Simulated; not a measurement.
Gas-phase electronic energies from the program, PBE0-D4/def2-TZVP geometries. CCSD(T)/CBS adds triple-zeta CCSD(T) − MP2 to the extrapolated MP2 energy (def2 sets, frozen cores). For Ge outer-core shells are correlated without core-valence functions, which leaves a few kJ/mol of doubt a bond. Scalar relativity is left out up to krypton. One conformer a species, not always the lowest.

`B[CH](C)[GeH3]` + `C[SiH2]N[SiH3]` → `BN([SiH3])[SiH2]C` + `C[CH2][GeH3]`  (ligand exchange at a B–C bond)

`B[CH](C)[GeH3]`:

Cartesian coordinates in Å:
```
B -0.298 -0.282 -1.498
C 0.028 0.579 -0.289
C -1.063 1.014 0.676
Ge 1.152 -0.905 0.513
H 0.505 -0.418 -2.380
H -1.317 -0.914 -1.537
H 0.785 1.350 -0.454
H -1.771 0.204 0.863
H -1.631 1.846 0.249
H -0.671 1.347 1.640
H 2.636 -0.646 0.221
H 0.774 -2.297 -0.027
H 0.871 -0.877 2.023
```

`C[SiH2]N[SiH3]`:

```xyz
13

C    -0.474    1.007    1.886
Si   -0.340   -0.524    0.830
N    -0.397   -0.177   -0.863
Si    0.839   -0.397   -2.044
H    -0.441    0.747    2.948
H     0.346    1.698    1.677
H    -1.415    1.531    1.700
H    -1.447   -1.451    1.203
H     0.959   -1.207    1.070
H    -1.290    0.132   -1.221
H     2.147   -0.428   -1.342
H     0.816    0.729   -3.018
H     0.697   -1.659   -2.825
```

`BN([SiH3])[SiH2]C`:

```xyz
15

B     0.843    1.053    1.290
N    -0.139    0.223    0.719
Si   -1.846    0.449    1.027
Si    0.395   -1.072   -0.348
C     1.043   -0.398   -1.956
H     2.002    0.843    1.046
H     0.533    1.961    2.010
H    -2.396   -0.716    1.769
H    -2.031    1.688    1.818
H    -2.574    0.554   -0.265
H     1.433   -1.877    0.344
H    -0.798   -1.932   -0.589
H     0.273    0.182   -2.472
H     1.903    0.253   -1.780
H     1.359   -1.210   -2.615
```

`C[CH2][GeH3]`:

Z-matrix (Å, degrees):
```
C
C 1 1.522
H 1 1.094 2 111.5
H 1 1.093 2 111.5 3 -120.0
H 1 1.093 2 111.5 3 120.0
Ge 2 1.960 1 113.0 3 180.0
H 2 1.093 1 110.8 3 -59.1
H 2 1.093 1 110.8 3 59.0
H 6 1.541 2 110.0 1 -59.6
H 6 1.541 2 110.0 1 59.6
H 6 1.540 2 111.1 1 -180.0
```

```json
{"species": "`B[CH](C)[GeH3]`", "HF/CBS(def2) energy (Eh)": "-2181.08972"}
{"species": "`C[SiH2]N[SiH3]`", "HF/CBS(def2) energy (Eh)": "-675.57456"}
{"species": "`BN([SiH3])[SiH2]C`", "HF/CBS(def2) energy (Eh)": "-700.87415"}
{"species": "`C[CH2][GeH3]`", "HF/CBS(def2) energy (Eh)": "-2155.83463"}
```

Question: Work out ΔE.

Answer: ΔE = (-700.87415) + (-2155.83463) − (-2181.08972) − (-675.57456) = -0.04450 Eh = -27.9 kcal/mol. CCSD(T)/CBS gives -25.4 kcal/mol.

Largest T1 diagnostic among the species: 0.012.

In def2-TZVPP, CCSD(T) changes the Hartree–Fock value by +1.9 kcal/mol (the triples alone add +0.2 kcal/mol) and MP2 changes it by +2.2 kcal/mol.

Wall times of runs on species here (11 to 15 atoms): PBE0-D4/def2-TZVPP single point (4 runs), 1.9 to 3.6 s each on 2 to 4 threads, plus one NVIDIA H100 GPU for one of the runs; PBE0-D4/def2-TZVP relaxation (4 runs), 13 to 43 s each on 2 to 4 threads, plus one NVIDIA H100 GPU for one of the runs; CCSD(T)/def2-TZVPP single point (4 runs), 5.5 s to 4.3 min each on 2 to 4 threads, plus one NVIDIA H100 GPU for one of the runs; PBE0-D4/def2-TZVP vibrational analysis (3 runs), 90 s to 1.8 min each on 2 to 4 threads, plus one NVIDIA H100 GPU for one of the runs. They ran on various AMD EPYC, Arm Neoverse and Intel Xeon processors. The hosts and some GPUs were shared, and the program was a development build.
